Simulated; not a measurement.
Species: Sg I. Configuration: [Rn] 5f14 6d5 7s1 (not the ground configuration).

Calculated with a radial shooting solver on a logarithmic mesh with Libxc functionals: Dirac Kohn-Sham, LDA (Slater exchange, Perdew-Wang correlation), spin-unpolarised, spherical densities, finite nucleus; open shells are shared between the two j in proportion to 2j + 1; Fermi nuclear charge, rms radius 5.97 fm (estimated from 0.836 A^(1/3) + 0.57 fm).

Energy parts (eV):
| part | energy |
|---|---|
| total | -1108209.34 |
| kinetic | 1494041.82 |
| electron-nucleus | -2988704.30 |
| Hartree | 403030.35 |
| exchange-correlation | -16577.21 |

Orbitals (lengths in bohr, moments of r in powers of bohr; r(max) is where P^2 peaks; r(90%) holds 90 % of the orbital's charge):
orbital,occ.,eigenvalue (eV),r(max),r(90%),<r^4>,<r^2>,small-component weight
1s1/2,2,-164998.5,0.006087,0.0206,8.846e-08,0.0001707,1.79e-01
2s1/2,2,-32648.91,0.03847,0.0718,0.00001103,0.002449,4.35e-02
2p1/2,2,-31727.58,0.02597,0.0611,5.931e-06,0.001614,4.40e-02
2p3/2,4,-23765.37,0.03694,0.0775,0.00001510,0.002764,3.45e-02
3s1/2,2,-8601.240,0.1099,0.175,0.0003939,0.01603,1.52e-02
3p1/2,2,-8158.725,0.1005,0.167,0.0003222,0.01411,1.53e-02
3p3/2,4,-6258.272,0.1219,0.197,0.0006326,0.02009,1.24e-02
3d3/2,4,-5560.839,0.09253,0.175,0.0003854,0.01479,1.24e-02
3d5/2,6,-5214.077,0.09793,0.183,0.0004607,0.01634,1.17e-02
4s1/2,2,-2370.002,0.2433,0.363,0.007515,0.07247,5.83e-03
4p1/2,2,-2158.133,0.2377,0.361,0.007336,0.07078,5.74e-03
4p3/2,4,-1628.732,0.2776,0.418,0.01322,0.09558,4.66e-03
4d3/2,4,-1295.716,0.2637,0.417,0.01281,0.09172,4.44e-03
4d5/2,6,-1205.454,0.2743,0.432,0.01486,0.09900,4.20e-03
4f5/2,6,-766.5938,0.2260,0.419,0.01286,0.08681,3.85e-03
4f7/2,8,-740.6846,0.2306,0.426,0.01378,0.09007,3.76e-03
5s1/2,2,-573.8959,0.4887,0.713,0.1148,0.2871,2.13e-03
5p1/2,2,-482.4041,0.4954,0.735,0.1285,0.3013,2.02e-03
5p3/2,4,-337.2092,0.5726,0.854,0.2346,0.4068,1.59e-03
5d3/2,4,-203.4843,0.5983,0.936,0.3351,0.4749,1.35e-03
5d5/2,6,-182.3972,0.6215,0.976,0.3961,0.5158,1.26e-03
5f5/2,6,-30.2917,0.6980,1.32,1.408,0.8670,8.01e-04
5f7/2,8,-26.5850,0.7127,1.36,1.613,0.9204,7.63e-04
6s1/2,2,-89.0070,1.001,1.54,2.467,1.314,5.54e-04
6p1/2,2,-59.3580,1.067,1.70,3.660,1.574,4.63e-04
6p3/2,4,-34.3115,1.279,2.10,8.552,2.375,3.07e-04
6d3/2,2,-4.2214,1.692,3.63,81.73,6.303,1.24e-04
6d5/2,3,-2.9067,1.823,4.12,136.7,7.941,9.98e-05
7s1/2,1,-6.7584,2.555,4.49,175.3,10.49,6.47e-05

The highest occupied level is 6d5/2 at -2.907 eV. The density falls to 0.001 e/bohr^3 at r = 4.81 bohr. The electron density at the nucleus is 2.043e+07 e/bohr^3. Summed over all electrons, <r^2> = 85.75 bohr^2, which gives a Langevin (diamagnetic) susceptibility term of -67.9 x 10^-6 cm^3/mol.

Cost: the run behind this took 0.3 s on one thread (processor not recorded).
